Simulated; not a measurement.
Reactions of Cl$_{2}$H$_{2}$MoN$_{2}$ (`[NH]=[Mo](=[NH])([Cl])[Cl]`).

Calculated with an electronic-structure code (gas phase, PBE0-D4/def2-TZVP geometries, no zero-point term in ΔE). CCSD(T)/CBS adds triple-zeta CCSD(T) − MP2 to the extrapolated MP2 energy (def2 sets, frozen cores). This one scheme is used for every species. def2 core potentials past Kr. For Mo outer-core shells are correlated without core-valence functions, which leaves a few kJ/mol of doubt a bond. Each species was taken in one conformer, which may not be the lowest.

(1) Order these by ΔE at CCSD(T)/CBS, lowest first. (Best estimate.)
A. `[NH]=[Mo](=[NH])([Cl])[Cl]` + H–F → `[NH]=[Mo](=[NH])([F])[Cl]` + HCl
B. `[NH]=[Mo](=[NH])([Cl])[Cl]` + NH₃ → `[NH]=[Mo](=[NH])([NH2])[Cl]` + HCl
C. `[NH]=[Mo](=[NH])([Cl])[Cl]` + CH₄ → `[CH3][Mo](=[NH])(=[NH])[Cl]` + HCl
D. `[NH]=[Mo](=[NH])([Cl])[Cl]` + H₂O → `[NH]=[Mo](=[NH])([OH])[Cl]` + HCl

Largest T1 diagnostic: 0.021, for `[NH]=[Mo](=[NH])([OH])[Cl]`.

Answers

(1) A (+5.6 kcal/mol), D (+11.5 kcal/mol), B (+15.1 kcal/mol), C (+32.8 kcal/mol).

Wall times of runs on species here (2 to 10 atoms): PBE0-D4/def2-TZVP relaxation (10 runs), 0.65 to 51 s each; PBE0-D4/def2-TZVP vibrational analysis (10 runs), 0.8 s to 3.1 min each. They ran on 2 to 4 threads of various AMD EPYC, Arm Neoverse and Intel Xeon processors (where recorded). Some hosts were shared, and the program was a development build.
